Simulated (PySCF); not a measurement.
Isomers of C8H8ClP. The calculation used TDDFT CAM-B3LYP/def2-SVPD, vertical, gas phase, core orbitals frozen in the response (PySCF). Geometries: PBE0-D3(BJ)/def2-SVP; one conformer of each isolated species. Triplets are in the Tamm–Dancoff approximation.

A. `Clc1cc(C2CC2)ccp1`
B. `C1CC1c1c(Cl)pccc1`
C. `p1c(ccc(c1)Cl)C1CC1`

Lowest singlet levels (six at most, fewer where fewer were computed) with oscillator strengths:

1. 272 nm (f 0.007); 252 nm (f 0.075); 239 nm (f 0.019); 217 nm (f 0.351); 212 nm (f 0.029); 206 nm (f 0.267); T1 3.06 eV
2. 285 nm (f 0.027); 254 nm (f 0.070); 248 nm (f 0.015); 217 nm (f 0.624); 215 nm (f 0.001); 202 nm (f 0.258); T1 2.98 eV
3. 275 nm (f 0.039); 260 nm (f 0.204); 233 nm (f 0.018); 221 nm (f 0.312); 211 nm (f 0.000); 200 nm (f 0.435); T1 2.95 eV

Question: Match each spectrum to its molecule.

Answer: 1 = B, 2 = C, 3 = A.
- A: S1 at 4.50 eV, HOMO→LUMO+1 (42%), HOMO-1→LUMO (27%), HOMO→LUMO (26%); Löwdin shares by element: HOMO carbon 38% or more, phosphorus 26% (atoms not listed hold the other 36%); LUMO carbon 45% or more, phosphorus 33% (atoms not listed hold the other 21%); HOMO -7.86 and LUMO -0.64 eV; point group Cs, 1 of its 6 listed states under f = 0.0005.
- B: S1 at 4.56 eV, HOMO-1→LUMO (42%), HOMO→LUMO+1 (29%), HOMO→LUMO (22%); Löwdin shares by element: HOMO carbon 33% or more, phosphorus 25%, chlorine 16% (atoms not listed hold the other 25%); LUMO carbon 46% or more, phosphorus 34% (atoms not listed hold the other 20%); HOMO -8.18 and LUMO -0.67 eV.
- C: S1 at 4.36 eV, HOMO→LUMO (72%), HOMO-1→LUMO (9%), HOMO→LUMO+1 (9%); Löwdin shares by element: HOMO carbon 31% or more, phosphorus 18%, chlorine 11% (atoms not listed hold the other 40%); LUMO carbon 44% or more, phosphorus 32% (atoms not listed hold the other 23%); HOMO -7.92 and LUMO -0.73 eV.
A and B have S1 within 0.06 eV of each other; their strongest listed levels stand at 6.20 eV (f 0.435) and 5.71 eV (f 0.351).
A and C have S1 within 0.15 eV of each other; their strongest listed levels stand at 6.20 eV (f 0.435) and 5.73 eV (f 0.624).

Timing: 3 timed runs behind this (TDDFT CAM-B3LYP/def2-SVPD; inputs of 18 atoms) took 6.2 to 9.5 min of wall time each, on one thread of Arm Neoverse V2 or Intel Xeon Platinum 8488C. The hosts were shared with other jobs.
